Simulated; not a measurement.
`FCOBO[SiH3]`. The species carries charge 0 and has multiplicity 1.

Cartesian coordinates in Å:
```
F 0.944 -2.069 1.772
C 0.807 -0.714 1.895
O 0.163 -0.215 0.780
B 0.877 0.249 -0.292
O 0.208 0.646 -1.391
Si -1.417 0.642 -1.736
H 1.809 -0.288 2.004
H 0.185 -0.518 2.771
H 2.072 0.316 -0.244
H -1.549 1.165 -3.114
H -1.956 -0.737 -1.659
H -2.142 1.523 -0.788
```

List the harmonic frequencies (cm⁻¹, unscaled) at PBE0-D4/def2-TZVP. (An estimate is asked.)

Computed: 57, 70, 87, 101, 229, 301, 463, 604, 723, 742, 768, 914, 950, 956, 966, 1048, 1085, 1141, 1176, 1261, 1321, 1413, 1470, 1528, 2239, 2246, 2257, 2623, 3053, 3126.

Is this a minimum?

Yes, all 30 modes are real.

Give the ideal-gas thermochemistry at 298.15 K and 1 bar (rigid rotor, harmonic oscillator; point group C1, symmetry number 1).

Zero-point energy 208.9 kJ/mol; H(298) − E = 232.1 kJ/mol; entropy 375.2 J/(mol·K), of which translation 167.2, rotation 116.2, vibration 91.8; G(298) − E = 120.2 kJ/mol. Modes under 100 cm⁻¹ are hindered rotations or soft bends, so the harmonic entropy is rough.

And at 400, 500, 600, 800 and 1000 K?


```tsv
T (K)	H − E (kJ/mol)	S (J/mol/K)	G − E (kJ/mol)
400	245.0	412.4	80.0
500	260.1	446.0	37.1
600	277.2	477.1	-9.1
800	315.9	532.6	-110.2
1000	359.1	580.8	-221.6
```

Rotational constants (cm⁻¹)?

0.2752, 0.03926, 0.0373.

Wall-clock times of runs on this molecule (12 atoms): PBE0-D4/def2-TZVP relaxation, 45 s; PBE0-D4/def2-TZVP vibrational analysis, 2.3 min. They ran on 4 threads of Arm Neoverse V1 (where recorded). Some hosts were shared, and the program was a development build.
